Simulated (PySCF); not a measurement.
**Löwdin shares of the frontier orbitals**

C7H14Ge.
Z-matrix (Å and degrees, PBE0-D3(BJ)/def2-SVP geometry), rows numbered from 1:
```
C 
C   1  1.3367
C   2  1.4889  1  125.66
Ge  3  1.9722  2  110.50  1    99.99
C   4  1.9770  3  115.20  2  -161.20
C   5  1.5527  4   88.02  3    91.36
C   6  1.5190  5  115.78  4   148.47
C   6  1.5529  5  101.61  4    22.23
H   1  1.0952  2  121.55  3     2.55
H   1  1.0926  2  121.37  3  -177.61
H   2  1.0979  1  118.32  3   177.22
H   3  1.1018  2  111.70  1  -139.68
H   3  1.1015  2  111.51  1   -18.66
H   4  1.5450  3  110.16  2    59.75
H   5  1.0994  4  121.82  3   -28.63
H   5  1.1028  4  109.81  3  -156.90
H   6  1.1054  5  107.39  4   -90.40
H   7  1.1017  6  111.36  5  -179.43
H   7  1.1027  6  110.55  5   -59.78
H   7  1.1018  6  111.47  5    59.98
H   8  1.0994  4  120.79  3    26.15
H   8  1.1029  4  110.42  3   154.12
```

Computed with TDDFT B3LYP/def2-SVPD, vertical, gas phase, core orbitals frozen in the response in PySCF 2.14.0, density-fitted response routines. The B3LYP/def2-SVPD calculation is non-relativistic and has no spin–orbit coupling, an omission that weighs most on germanium.

Frontier orbitals with the atoms that hold most of them (Löwdin shares over 4%, at most four atoms; ? is withheld):

```tsv
orbital	ε (eV)	atoms
LUMO+2	0.49	Ge4 20%, C8 12%, H14 11%, H21 8%
LUMO+1	0.43	Ge4 19%, C5 8%, H15 8%, C3 6%
LUMO	-0.13	C1 30%, C2 28%, Ge4 8%, C3 7%
HOMO	?	?
HOMO-1	-7.39	?
HOMO-2	-7.66	C5 18%, Ge4 18%, H14 13%, C6 13%
HOMO-3	-8.71	C6 14%, C3 10%, H17 9%, C8 9%
```

**Question.** Give the leading atoms of the HOMO.

**Answer.** C1 (bonded to C and 2 H) 30%; C2 (bonded to 2 C and H) 23%; C3 (bonded to C, Ge and 2 H) 14%; Ge4 (bonded to 3 C and H) 9%. By element: carbon 66% or more, germanium 9%.

**Question.** Which atoms hold the HOMO-1, and with what shares?

**Answer.** C8 (bonded to C, Ge and 2 H) 34%; Ge4 (bonded to 3 C and H) 23%; C5 (bonded to C, Ge and 2 H) 17%; H21 (bonded to C) 4%. By element: carbon 51% or more, germanium 23%, hydrogen 4% or more.

**Question.** What is the HOMO energy, and the HOMO–LUMO gap?

**Answer.** ε(HOMO) = -6.67 eV; the gap is 6.53 eV (0.2401 hartree).

**Question.** How does S1 compare with the orbital gap of 6.53 eV?

**Answer.** S1 is at 6.18 eV (f = 0.277), 0.35 eV below the gap, made of HOMO→LUMO (73%). 

**Question.** Give energy, strength and leading configuration of S1, S2, S4, S7 and S8, and follow the Löwdin shares of the leading atoms from the occupied to the empty orbital.

**Answer.** 
- S1 (6.18 eV, f 0.277), HOMO→LUMO (73%): C1 30% → 30%, C2 23% → 28%
- S2 (6.30 eV, f 0.012), HOMO→LUMO+1 (76%): C1 30% → at most 7%, C2 23% → at most 7%, Ge4 9% → 19%, C5 at most 10% → 8%
- S4 (6.50 eV, f 0.032), HOMO-1→LUMO (89%): C8 34% → at most 7%, Ge4 23% → 8%, C1 at most 5% → 30%, C2 at most 5% → 28%
- S7 (6.89 eV, f 0.020), HOMO-2→LUMO (79%): C5 18% → at most 7%, Ge4 18% → 8%, C1 at most 13% → 30%, C2 at most 13% → 28%
- S8 (6.97 eV, f 0.015), HOMO-1→LUMO+1 (88%): C8 34% → at most 7%, Ge4 23% → 19%, C5 17% → 8%

One conformer stands for the species.

The TDDFT B3LYP/def2-SVPD run behind this (22 atoms in its input) needed 16 min of wall time on one thread of Arm Neoverse N1, with a peak memory of 1.4 GiB. The host was shared with other jobs.
